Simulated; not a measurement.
An input meant for GeMeH3 (CH6Ge) (charge 0, singlet; atoms displaced at random, 0.15 Å in each coordinate).

```yaml
crystal:
  periodic: [false, false, false]
  atoms:
    - {symbol: Ge, position_ang: [0.219021, -0.003598, -0.845570]}
    - {symbol: C, position_ang: [0.178036, -0.124791, 1.043817]}
    - {symbol: H, position_ang: [-0.988014, 0.167776, 1.344972]}
    - {symbol: H, position_ang: [0.601980, 0.814603, 1.320563]}
    - {symbol: H, position_ang: [0.652673, -1.095680, 1.401805]}
    - {symbol: H, position_ang: [-0.260918, 1.716158, -1.345702]}
    - {symbol: H, position_ang: [-0.560918, 1.416158, -1.345702]}
    - {symbol: H, position_ang: [-0.623364, -1.058395, -1.436565]}
basis:
  gaussian: {orbitals: STO-3G, fitting: {mean_field: cc-pVTZ-jkfit}}
hamiltonian: {xc: {name: B3LYP}}
scf: {omitted_lower_state_checks: [starts]}
output: {forces: true}
```

```sh
$ dft run in.yaml --threads 4 --pin off --events-out ev --progress --plain --max-ram 3916MiB
```

It prints (some lines left out):

```
Functional definition: B3LYP
466 factors; integrals over basis functions are off by at most 1.8e-2 eV
mean field evaluation 1: about -56975.8000 eV, gradient 2.0e1 eV
mean field evaluation 2: about -56976.5556 eV, gradient 1.5e1 eV
mean field evaluation 4: about -56977.3085 eV, gradient 7.6e-1 eV
mean field evaluation 8: about -56977.3116 eV, gradient 6.8e-3 eV
mean field -56977.31163928 eV, -2093.8775821346 hartree, gradient 1.5e-5 eV, S^2 0.000000; 0 other end points of the search recorded, 0 dependent functions left out
reference -56977.31180290 eV, -2093.8775881474 hartree; 22, 22 occupied and 7, 7 virtual orbitals, 466 factors
Total energy: -56977.31180290 eV, -2093.8775881474 hartree
Atom 0 at     0.219021    -0.003598    -0.845570 Å, force     5.291735    -5.664348    -0.504217 eV/Å
Atom 1 at     0.178036    -0.124791     1.043817 Å, force    -5.646811     1.008565    -1.434123 eV/Å
Atom 2 at    -0.988014     0.167776     1.344972 Å, force     3.192439    -2.229486     0.170468 eV/Å
Atom 3 at     0.601980     0.814603     1.320563 Å, force     1.774844     0.318937     1.272850 eV/Å
Atom 4 at     0.652673    -1.095680     1.401805 Å, force    -0.954455     1.584673     0.125125 eV/Å
Atom 5 at    -0.260918     1.716158    -1.345702 Å, force    30.664884    33.577601    -0.379396 eV/Å
Atom 6 at    -0.560918     1.416158    -1.345702 Å, force   -33.578151   -29.754764    -0.399174 eV/Å
Atom 7 at    -0.623364    -1.058395    -1.436565 Å, force    -0.744486     1.158822     1.148466 eV/Å
Dipole moment:    -0.351278     0.176398     0.096305 e Å
Checks for a lower state left out: starts
```

Q: What is wrong with this run?

A: One atom was put on top of another. The calculation finished and met its thresholds. The result belongs to that input, not to the species as meant.

Time and hardware: the run behind this (8 atoms in its input) took 0.25 s of wall time on 4 threads of Arm Neoverse V2. The host was shared, and the program was a development build.
